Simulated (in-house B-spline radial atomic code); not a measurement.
Ionisation energies along the 35-electron series, configuration [Ar] 3d10 4s2 4p5, as differences of self-consistent energies. NIST's values go from ground level to ground level; the uncertainty of those that are theory runs from under 0.1 % in few-electron ions to several per cent in heavy many-electron ones. Computed with an all-electron radial atomic-structure program (B-spline basis): non-relativistic Hartree-Fock, average of the configuration, point nuclei.

This level leaves out relativity, spin-orbit splitting included, which matters for heavy ions.

| ion | configuration after | ionisation energy (eV) | IE/(q+1)² (eV) | -ε less Coulomb ΔSCF (eV) | tabulated value (eV) | computed minus tabulated (eV) |
| --- | --- | --- | --- | --- | --- | --- |
| U57+ | [Ar] 3d10 4s2 4p4 | 3603.7 | 1.0713 | 0.58091 | 3675 | -71 |
| Np58+ | [Ar] 3d10 4s2 4p4 | 3716.5 | 1.0677 | 0.58143 | 3792 | -75 |
| Pu59+ | [Ar] 3d10 4s2 4p4 | 3831.1 | 1.0642 | 0.58195 | 3911 | -80 |
| Am60+ | [Ar] 3d10 4s2 4p4 | 3947.3 | 1.0608 | 0.58246 | 4033 | -86 |
| Cm61+ | [Ar] 3d10 4s2 4p4 | ? | ? | ? | ? | ? |
| Bk62+ | [Ar] 3d10 4s2 4p4 | ? | ? | ? | ? | ? |
| Cf63+ | [Ar] 3d10 4s2 4p4 | 4306.3 | 1.0513 | 0.58395 | 4407 | -101 |
| Es64+ | [Ar] 3d10 4s2 4p4 | 4429.4 | 1.0484 | 0.58443 | 4537 | -108 |
| Fm65+ | [Ar] 3d10 4s2 4p4 | 4554.1 | 1.0455 | 0.5849 | 4670 | -116 |
| Md66+ | [Ar] 3d10 4s2 4p4 | ? | ? | ? | ? | ? |
| No67+ | [Ar] 3d10 4s2 4p4 | 4808.8 | 1.04 | 0.58583 | 4930 | -121 |
| Lr68+ | [Ar] 3d10 4s2 4p4 | 4938.7 | 1.0373 | 0.58628 | 5070 | -131 |

**Question.** Fill in the row of Cm61+.

**Answer.** ionisation energy (eV): 4065.3; IE/(q+1)² (eV): 1.0576; -ε less Coulomb ΔSCF (eV): 0.58297; tabulated value (eV): 4156; computed minus tabulated (eV): -91.

**Question.** Fill in the row of Bk62+.

**Answer.** ionisation energy (eV): 4185.0; IE/(q+1)² (eV): 1.0544; -ε less Coulomb ΔSCF (eV): 0.58346; tabulated value (eV): 4281; computed minus tabulated (eV): -96.

**Question.** Fill in the row of Md66+.

**Answer.** ionisation energy (eV): 4680.6; IE/(q+1)² (eV): 1.0427; -ε less Coulomb ΔSCF (eV): 0.58537; tabulated value (eV): 4800; computed minus tabulated (eV): -119.

Timing: 24 timed runs behind this took 0.04 to 0.13 s of wall time each (median 0.07 s), on one thread (processor not recorded).
